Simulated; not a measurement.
A geometry optimisation was started from the structure below. [SiBr2]+ (intended: bonds Si1–Br2, Si1–Br3), bond Si1-Br2 stretched by 0.9 A.

```xyz
3

Si    -0.1270     0.1916     1.1612
Br     1.2112    -1.8273    -0.8697
Br    -1.0842     1.6357    -0.2915
```
Charge +1, spin multiplicity 2.

Calculation: PBE0/def2-TZVP, unrestricted.

After 10 energy evaluations the energy has fallen by 39.5 kcal/mol and the intended bonds are there. Against the start: Newly counted as bonds: Si1–Br2 (3.16 → 2.13 Å). The end point (C2v): minimum.

Final geometry:
```xyz
3

Si     0.0264    -0.0398     0.6716
Br     1.0189    -1.5372    -0.4688
Br    -1.0453     1.5771    -0.2028
```

At the end point <S²> = 0.76. Bonds are judged by distance (1.2 times the sum of covalent radii, 1.32 for bridging hydrogen, 1.5 where pieces are held stiffly; atoms across a flat four-ring of two O, N, S or halogen bridges, and doubly bridged s-block atoms, are not joined).
